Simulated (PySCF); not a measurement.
H$_{12}$NiO$_{6}$, charge +2, septet, at a GFN2-xTB geometry of the parent state (such geometries of metal compounds can be far from the true shape) (another spin typed on purpose, not shown lowest); DF-HF/6-31G (PySCF).

Input for PySCF:
```python
from pyscf import gto, scf

mol = gto.M(
    atom='''
Ni    0.000000    0.000000    0.000000
O    -0.735553    1.843576   -0.772697
H    -1.574761    1.839847   -1.251578
H    -0.164271    2.473733   -1.230213
O     1.671991    0.968439    0.896349
H     1.592031    1.817263    1.350096
H     2.503489    0.999858    0.405193
O     1.197250   -0.322544   -1.731885
H     1.767368   -1.102198   -1.758672
H     0.849415   -0.209270   -2.625731
O    -1.197250    0.322544    1.731885
H    -1.767368    1.102198    1.758672
H    -0.849415    0.209270    2.625731
O    -1.671991   -0.968439   -0.896349
H    -1.592031   -1.817263   -1.350096
H    -2.503489   -0.999858   -0.405193
O     0.735553   -1.843576    0.772697
H     0.164271   -2.473733    1.230213
H     1.574761   -1.839847    1.251578
''',
    basis='6-31g',
    charge=2,
    spin=6,
    verbose=3,
)

mf = scf.UHF(mol)
mf = mf.density_fit(auxbasis='def2-universal-jkfit')
mf.kernel()
mf.analyze()
```

Problem. Predict the main parts of the log of this PySCF run.

Solution. 
```
SCF not converged.
SCF energy = -1961.44816533815 after 50 cycles  <S^2> = 12.044055  2S+1 = 7.0125759
**** MO energy ****
                             alpha | beta                alpha | beta
MO #1   energy= -305.917373450636  | -305.915691276119  occ= 1 | 1
MO #2   energy= -38.2682372411649  | -38.1926092157579  occ= 1 | 1
MO #3   energy= -33.2960767112948  | -33.2225918126878  occ= 1 | 1
MO #4   energy= -33.2956204005861  | -33.2221006249377  occ= 1 | 1
MO #5   energy= -33.2945009480157  | -33.221589531142   occ= 1 | 1
MO #6   energy= -21.087935894526   | -21.0573593792467  occ= 1 | 1
MO #7   energy= -21.0874288734109  | -21.0568797187899  occ= 1 | 1
MO #8   energy= -21.0219864354984  | -20.9853297701552  occ= 1 | 1
MO #9   energy= -21.0213521098628  | -20.9847422850412  occ= 1 | 1
MO #10  energy= -20.91936345488    | -20.9156867477291  occ= 1 | 1
MO #11  energy= -20.9193532383935  | -20.9156770368404  occ= 1 | 1
MO #12  energy= -5.29544022536223  | -5.10014731529509  occ= 1 | 1
MO #13  energy= -3.71506954508023  | -3.4799407970673   occ= 1 | 1
MO #14  energy= -3.71343822878897  | -3.47718006105962  occ= 1 | 1
MO #15  energy= -3.71057900483834  | -3.4742833681512   occ= 1 | 1
MO #16  energy= -1.87468116367901  | -1.77839052901619  occ= 1 | 1
MO #17  energy= -1.87370929144317  | -1.77767476779834  occ= 1 | 1
MO #18  energy= -1.82208885497273  | -1.70650512611806  occ= 1 | 1
MO #19  energy= -1.82119451725573  | -1.703511112038    occ= 1 | 1
MO #20  energy= -1.71020428189939  | -1.70091837499891  occ= 1 | 1
MO #21  energy= -1.70925192284327  | -1.69889403658279  occ= 1 | 1
MO #22  energy= -1.19821563405176  | -1.17152655334876  occ= 1 | 1
MO #23  energy= -1.19631845499871  | -1.16983474485167  occ= 1 | 1
MO #24  energy= -1.15106518577529  | -1.10360372256973  occ= 1 | 1
MO #25  energy= -1.136748813762    | -1.10200814606363  occ= 1 | 1
MO #26  energy= -1.13378700847325  | -1.06972528306638  occ= 1 | 1
MO #27  energy= -1.12289762851701  | -1.06258949924845  occ= 1 | 1
MO #28  energy= -1.09329127384991  | -1.06250525307508  occ= 1 | 1
MO #29  energy= -1.07956132426934  | -1.0493675632525   occ= 1 | 1
MO #30  energy= -1.07512863975564  | -1.0072118031497   occ= 1 | 1
MO #31  energy= -1.07036879142119  | -0.993602920310576 occ= 1 | 1
MO #32  energy= -1.06413485187712  | -0.965907243534144 occ= 1 | 1
MO #33  energy= -1.06176634672471  | -0.945946115925956 occ= 1 | 1
MO #34  energy= -1.03382478554535  | -0.943621782783624 occ= 1 | 1
MO #35  energy= -1.03276011257656  | -0.94253048577801  occ= 1 | 1
MO #36  energy= -1.01931282096529  | -0.929988917057259 occ= 1 | 1
MO #37  energy= -1.01562852016911  | -0.860573743831304 occ= 1 | 1
MO #38  energy= -1.00413639708261  | -0.855131931494905 occ= 1 | 1
MO #39  energy= -0.989091587463028 | -0.695367248406719 occ= 1 | 1
MO #40  energy= -0.96979202951991  | -0.635524065224976 occ= 1 | 1
MO #41  energy= -0.954097020630333 | -0.5711418149013   occ= 1 | 0
MO #42  energy= -0.913533538224927 | -0.50816435589553  occ= 1 | 0
MO #43  energy= -0.868071303362243 | -0.191419537250061 occ= 1 | 0
MO #44  energy= -0.858091296818461 | -0.172810305239455 occ= 1 | 0
MO #45  energy= -0.420577652834407 | -0.142812131048921 occ= 1 | 0
MO #46  energy= -0.383158925781998 | -0.129840140685028 occ= 1 | 0
MO #47  energy= -0.217846304452517 | -0.0912219561583196 occ= 0 | 0
MO #48  energy= -0.178520168589484 | -0.0576454690920576 occ= 0 | 0
MO #49  energy= -0.144941470188808 | -0.05075923366394  occ= 0 | 0
MO #50  energy= -0.0839940686857297 | -0.0477433010354305 occ= 0 | 0
MO #51  energy= -0.0714095606442071 | -0.0147947075613182 occ= 0 | 0
MO #52  energy= -0.0650306589092127 | -0.00232054762999168 occ= 0 | 0
MO #53  energy= -0.0561776994533525 | 0.00600789748714329 occ= 0 | 0
MO #54  energy= -0.0484388264353286 | 0.00754920344729741 occ= 0 | 0

To work with the spin densities directly, `use mulliken_meta_spin()` only printing them here.

 ** Mulliken spin pop alpha/beta on meta-lowdin orthogonal AOs **
 ** Mulliken Spin Density (per atom)  **
spin density of  0 Ni =      2.49204
spin density of  1 O =      0.03655
spin density of  2 H =      0.01414
spin density of  3 H =      0.01664
spin density of  4 O =      0.68080
spin density of  5 H =      0.20416
spin density of  6 H =      0.20481
spin density of  7 O =      0.59592
spin density of  8 H =     -0.00390
spin density of  9 H =      0.00425
spin density of  10 O =      0.59429
spin density of  11 H =     -0.00396
spin density of  12 H =      0.00420
spin density of  13 O =      0.68338
spin density of  14 H =      0.20447
spin density of  15 H =      0.20494
spin density of  16 O =      0.03652
spin density of  17 H =      0.01660
spin density of  18 H =      0.01415
 ** Mulliken pop alpha/beta on meta-lowdin orthogonal AOs **
 ** Mulliken atomic charges   ( Nelec_alpha | Nelec_beta ) **
charge of  0Ni =      0.95633  (    14.76785     12.27582 )
charge of  1O =     -0.70225  (     4.36940      4.33285 )
charge of  2H =      0.36988  (     0.32213      0.30799 )
charge of  3H =      0.37025  (     0.32319      0.30655 )
charge of  4O =     -0.44350  (     4.56215      3.88135 )
charge of  5H =      0.22598  (     0.48909      0.28493 )
charge of  6H =      0.22404  (     0.49039      0.28558 )
charge of  7O =     -0.34625  (     4.47109      3.87516 )
charge of  8H =      0.41664  (     0.28973      0.29363 )
charge of  9H =      0.40684  (     0.29871      0.29446 )
charge of  10O =     -0.34755  (     4.47092      3.87663 )
charge of  11H =      0.41661  (     0.28971      0.29367 )
charge of  12H =      0.40681  (     0.29870      0.29449 )
charge of  13O =     -0.44154  (     4.56246      3.87908 )
charge of  14H =      0.22578  (     0.48935      0.28487 )
charge of  15H =      0.22404  (     0.49045      0.28551 )
charge of  16O =     -0.70229  (     4.36940      4.33289 )
charge of  17H =      0.37027  (     0.32317      0.30656 )
charge of  18H =      0.36991  (     0.32212      0.30797 )

WARN: System has nonzero charge 2; the dipole moment is origin-dependent.
Location of origin: [0. 0. 0.]

Dipole moment(X, Y, Z, Debye): -0.00838, -0.00855, -0.01666
```

The run did not converge; its last values are not results.
